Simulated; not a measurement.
`B[CH](C)[GeH3]` → `B[CH2][GeH3]` + `[CH2]` (triplet)  (formal loss of a carbene)

Computed with an electronic-structure code on PBE0-D4/def2-TZVP structures; ΔE is electronic, products minus reactants. CCSD(T)/CBS adds triple-zeta CCSD(T) − MP2 to the extrapolated MP2 energy (def2 sets, frozen cores). This one scheme is used for every species. Functionals use def2-TZVPP. Triplets are unrestricted, without spin–orbit coupling. For Ge outer-core shells are correlated without core-valence functions, which leaves a few kJ/mol of doubt a bond. Scalar relativity is left out up to krypton.

`B[CH](C)[GeH3]`:

```xyz
13

B     0.602    1.417   -0.209
C    -0.487    0.357   -0.234
C    -0.565   -0.654   -1.367
Ge    0.252   -0.498    1.448
H     0.521    2.352    0.539
H     1.601    1.277   -0.859
H    -1.469    0.688    0.112
H     0.429   -1.007   -1.651
H    -1.009   -0.191   -2.253
H    -1.172   -1.528   -1.117
H    -0.557   -0.030    2.665
H     1.738   -0.168    1.682
H     0.117   -2.015    1.244
```

`B[CH2][GeH3]`:

Cartesian coordinates in Å:
```
B 0.370 -1.475 -0.074
C 0.900 -0.044 -0.059
Ge -0.773 1.031 0.084
H 0.170 -2.062 0.952
H 0.062 -2.000 -1.106
H 1.368 0.315 -0.978
H 1.477 0.256 0.818
H -1.492 0.736 1.409
H -1.719 0.731 -1.089
H -0.363 2.511 0.042
```

`[CH2]` (triplet):

```xyz
3

C     0.265   -0.076   -0.003
H    -0.081    0.176    0.987
H    -0.184   -0.099   -0.984
```

```json
{"level": "PBE-D4", "ΔE (kJ/mol)": "435.4"}
{"level": "PBE0-D4", "ΔE (kJ/mol)": "424.7"}
{"level": "PBE", "ΔE (kJ/mol)": "427.3"}
{"level": "HF/def2-TZVPP", "ΔE (kJ/mol)": "264.7"}
{"level": "CCSD/def2-TZVPP", "ΔE (kJ/mol)": "401.9"}
{"level": "CCSD(T)/def2-TZVPP", "ΔE (kJ/mol)": "415.2"}
{"level": "MP2/CBS(def2)", "ΔE (kJ/mol)": "441.2"}
{"level": "CCSD/CBS(def2)", "ΔE (kJ/mol)": "413.8"}
```

**Question.** What does CCSD(T)/CBS give? (An estimate is asked.)

**Answer.** The program gave: +427.1 kJ/mol. The listed levels differ from it by 8.3, -2.4, 0.2, -162.4, -25.2, -11.9, 14.1, -13.3 kJ/mol.

Largest T1 diagnostic among the species: 0.011.

The D4 term adds +12.9 kJ/mol with B3LYP and +6.9 kJ/mol with PBE0; it sums over pairs of atoms, weighted by their polarisabilities, and B3LYP, whose exchange is more repulsive, gets the larger term. In def2-TZVPP, CCSD(T) changes the Hartree–Fock value by +150.5 kJ/mol (the triples alone add +13.3 kJ/mol) and MP2 changes it by +164.6 kJ/mol.

B3LYP here is the variant with VWN-RPA as its local correlation; programs differ in this.

CCSD(T)/CBS has its own doubt, a few kJ/mol and more with outer-core shells, so smaller differences from it don't rank the levels.

Wall-clock times of runs on species here (3 to 13 atoms): PBE-D4/def2-TZVPP single point (3 runs), 0.5 to 3.1 s each on 2 to 4 threads; PBE0-D4/def2-TZVPP single point (3 runs), 0.5 to 3.6 s each on 2 to 4 threads; PBE0-D4/def2-TZVP relaxation (3 runs), 2.4 to 43 s each on 2 to 4 threads; PBE0-D4/def2-TZVP vibrational analysis (2 runs), 1.9 s to 1.7 min each on 2 threads; CCSD(T)/def2-TZVPP single point (3 runs), 1 s to 4.3 min each on 2 to 4 threads. They ran on various AMD EPYC and Arm Neoverse processors. The hosts were shared, and the program was a development build.
